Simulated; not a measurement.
At4+, 81 electrons, occupied as [Xe] 4f14 5d9.75 6s2 6p1 6d0.25 (fractional occupations, a model configuration).

All-electron calculation, Dirac Kohn-Sham, BP86, spin-unpolarised, spherical densities, finite nucleus; open shells fill j = l - 1/2 first; Fermi nuclear charge, rms radius 5.5391 fm. Program: a radial shooting solver on a logarithmic mesh with Libxc functionals.

Energy parts (Ry):
part                        energy
total                  -45836.2344
kinetic                 54040.1819
electron-nucleus      -116292.8765
Hartree                 17249.7315
exchange-correlation     -833.2713

Orbitals (lengths in bohr, moments of r in powers of bohr):
| orbital | occ. | eigenvalue (Ry) | <r> | <1/r> |
|---|---|---|---|---|
| 1s1/2 | 2 | -7035.794 | 0.01529 | 107.1 |
| 2s1/2 | 2 | -1277.084 | 0.06359 | 26.67 |
| 2p1/2 | 2 | -1228.984 | 0.05195 | 26.64 |
| 2p3/2 | 4 | -1037.843 | 0.06125 | 20.80 |
| 3s1/2 | 2 | -314.0334 | 0.1653 | 9.767 |
| 3p1/2 | 2 | -292.0753 | 0.1559 | 9.681 |
| 3p3/2 | 4 | -248.9894 | 0.1728 | 8.150 |
| 3d3/2 | 4 | -212.9687 | 0.1498 | 8.051 |
| 3d5/2 | 6 | -203.9083 | 0.1548 | 7.719 |
| 4s1/2 | 2 | -76.44708 | 0.3631 | 4.163 |
| 4p1/2 | 2 | -66.78069 | 0.3632 | 4.055 |
| 4p3/2 | 4 | -56.02002 | 0.3982 | 3.526 |
| 4d3/2 | 4 | -40.28572 | 0.3999 | 3.335 |
| 4d5/2 | 6 | -38.27880 | 0.4109 | 3.218 |
| 4f5/2 | 6 | -17.78136 | 0.4147 | 2.907 |
| 4f7/2 | 8 | -17.30364 | 0.4206 | 2.862 |
| 5s1/2 | 2 | -16.88773 | 0.7885 | 1.772 |
| 5p1/2 | 2 | -13.42365 | 0.8330 | 1.656 |
| 5p3/2 | 4 | -11.21886 | 0.9174 | 1.463 |
| 5d3/2 | 4 | -6.25733 | 1.086 | 1.212 |
| 5d5/2 | 5.75 | -5.96113 | 1.120 | 1.170 |
| 6s1/2 | 2 | -4.31975 | 1.803 | 0.7238 |
| 6p1/2 | 1 | -3.40693 | 2.020 | 0.6394 |
| 6p3/2 | 0 | -3.05571 | 2.208 | 0.5782 |
| 6d3/2 | 0.25 | -1.92253 | 2.889 | 0.4402 |
| 6d5/2 | 0 | -1.88133 | 2.951 | 0.4311 |

The highest occupied level is 6d3/2 at -26.157 eV. The configuration is held as typed, so some empty levels lie below it. The electron density at the nucleus is 3.505e+06 e/bohr^3.

Timing: the calculation behind this needed 0.18 s of wall time on one thread (processor not recorded).
